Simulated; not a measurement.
Program: an electronic-structure code. Geometries: PBE0-D4/def2-TZVP. ΔE: electronic, gas phase. CCSD(T)/CBS is the MP2 limit (def2-TZVPP, def2-QZVPP) plus CCSD(T) − MP2 in def2-TZVPP, frozen cores. DFT in def2-TZVPP. B3LYP here is the variant with VWN-RPA as its local correlation; programs differ in this. Elements past krypton have def2 core potentials. For Sn outer-core shells are correlated without core-valence functions, which leaves a few kJ/mol of doubt a bond. One conformer a species, not always the lowest.

Consider the formal exchange of groups at the Si–O bond: `C=C[SiH2]O[SiH](F)F` + `[SnH4]` → `C=C[SiH2][SnH3]` + `O[SiH](F)F`.

```
             level  ΔE (kJ/mol)  difference from CCSD(T)/CBS
            PBE-D4         64.3                        -16.7
           PBE0-D4         72.3                         -8.7
          B3LYP-D4         88.7                          7.7
             B3LYP         84.6                          3.6
     HF/def2-TZVPP        111.6                         30.6
SCS-MP2/def2-TZVPP         91.6                         10.6
   CCSD/def2-TZVPP         90.5                          9.5
CCSD(T)/def2-TZVPP         86.9                          5.9
SCS-MP2/def2-QZVPP         89.3                          8.3
      HF/CBS(def2)        114.3                         33.3
       CCSD(T)/CBS         81.0                            0
```

Largest T1 diagnostic among the species: 0.013.

The D4 term adds +4.1 kJ/mol with B3LYP and +2.5 kJ/mol with PBE0; it sums over pairs of atoms, weighted by their polarisabilities, and B3LYP, whose exchange is more repulsive, gets the larger term. From PBE to PBE0 (25 % exact exchange), in def2-TZVPP and without D4, ΔE moves by +8.3 kJ/mol.

CCSD(T)/CBS has its own doubt, a few kJ/mol and more with outer-core shells, so smaller differences from it don't rank the levels.

Wall-clock times of runs on species here (5 to 13 atoms): PBE-D4/def2-TZVPP single point (4 runs), 0.71 to 4.3 s each on 2 to 4 threads, plus one NVIDIA H100 GPU for one of the runs; PBE0-D4/def2-TZVP vibrational analysis (2 runs), 22 to 49 s each on 2 threads. They ran on AMD EPYC 7R13 or Intel Xeon 6975P-C (where recorded). Some hosts and some GPUs were shared, so the times are rough. The program was a development build.
